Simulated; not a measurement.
All-electron atom: Sg+ in [Rn] 5f14 6d1 7s2 6f2 (not the ground configuration).

Method: scalar-relativistic Kohn-Sham, exchange-only r2SCAN, spin-polarised, spherical densities, finite nucleus; open shells are filled with parallel spins first (spin-orbit coupling, left out, can overturn this in heavy ions); meta-GGA in the generalised Kohn-Sham scheme; Fermi nuclear charge, rms radius 5.97 fm (estimated from 0.836 A^(1/3) + 0.57 fm); computed with a radial shooting solver on a logarithmic mesh with Libxc functionals.

Energy parts (hartree):
total: -40451.2087
kinetic: 51259.9355
electron-nucleus: -105692.3303
Hartree: 14587.3816
exchange: -606.1954

Orbitals (lengths in bohr, moments of r in powers of bohr):
orbital,occ.,eigenvalue (hartree),<r>,<1/r>,<r^4>
1s down,1,-6096.481,0.01087,163.2,8.802e-08
1s up,1,-6096.481,0.01087,163.2,8.802e-08
2s up,1,-1210.658,0.04557,38.59,0.00001112
2s down,1,-1210.657,0.04557,38.59,0.00001112
2p up,3,-943.6787,0.04465,29.10,0.00001217
2p down,3,-943.6774,0.04465,29.10,0.00001217
3s up,1,-320.4255,0.1183,13.95,0.0003922
3s down,1,-320.4255,0.1183,13.95,0.0003922
3p up,3,-248.3554,0.1262,11.36,0.0005382
3p down,3,-248.3553,0.1262,11.36,0.0005381
3d up,5,-199.1757,0.1160,10.31,0.0004282
3d down,5,-199.1750,0.1160,10.31,0.0004282
4s up,1,-89.33311,0.2529,6.107,0.007421
4s down,1,-89.33226,0.2529,6.107,0.007421
4p up,3,-65.89231,0.2792,5.124,0.01133
4p down,3,-65.89173,0.2792,5.124,0.01133
4d up,5,-47.05311,0.2884,4.601,0.01386
4d down,5,-47.05226,0.2884,4.601,0.01386
4f up,7,-28.78792,0.2763,4.249,0.01327
4f down,7,-28.78703,0.2763,4.249,0.01327
5s up,1,-22.30117,0.5081,2.843,0.1156
5s down,1,-22.29819,0.5081,2.843,0.1156
5p up,3,-14.70696,0.5806,2.379,0.2021
5p down,3,-14.70465,0.5806,2.379,0.2021
5d up,5,-8.03529,0.6622,2.019,0.3674
5d down,5,-8.03348,0.6621,2.019,0.3670
6s up,1,-4.17439,1.082,1.245,2.420
6s down,1,-4.16130,1.078,1.249,2.383
6p up,3,-2.28337,1.350,0.9628,6.102
6p down,3,-2.25206,1.342,0.9694,6.002
5f up,7,-1.89358,0.8577,1.526,1.383
5f down,7,-1.88685,0.8544,1.531,1.347
7s up,1,-0.78760,2.570,0.4950,77.81
6d up,1,-0.78237,1.950,0.6519,30.49
7s down,1,-0.74980,2.572,0.4921,76.95
6d down,0,-0.73179,1.938,0.6571,29.81
6f up,2,-0.10165,6.225,0.1957,3456

The highest occupied level is 6f up at -2.766 eV. The configuration is held as typed, so some empty levels lie below it. The spin density at the nucleus is -27.14 e/bohr^3 (1s 0.17, 2s -2.93, 3s 1.35, 4s 2.90, 5s 0.25, 6s -58.20, 7s 29.33). Summed over all electrons, <r^2> = 147.2 bohr^2, which gives a Langevin (diamagnetic) susceptibility term of -117 x 10^-6 cm^3/mol. Spin moment in Bohr magnetons: 3.

The run behind this took 0.35 s (wall time) on one thread (processor not recorded).
